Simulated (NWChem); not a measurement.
|  | SMILES | formula | geometry optimised at |
|---|---|---|---|
| A | [F][Mg][OH] | MgHOF | PBE0/def2-SVP |
| B | [NH2][Mg][I] | MgNH2I | PBE0/def2-SVP |
| C | C=CB(F)F | C2H3BF2 | PBE0/def2-SVP |
| D | [CH3][AlH][I] | CH4AlI | PBE0/def2-SVP |

Q: Rank by lowest singlet excitation energy, lowest first, as NWChem gives it at PBE/def2-SVP, TDA; def2 core potentials past Kr. Flexible species stand in one conformer each, which need not be the lowest.

A: B (3.28 eV), D (4.17 eV), A (4.50 eV), C (6.16 eV)
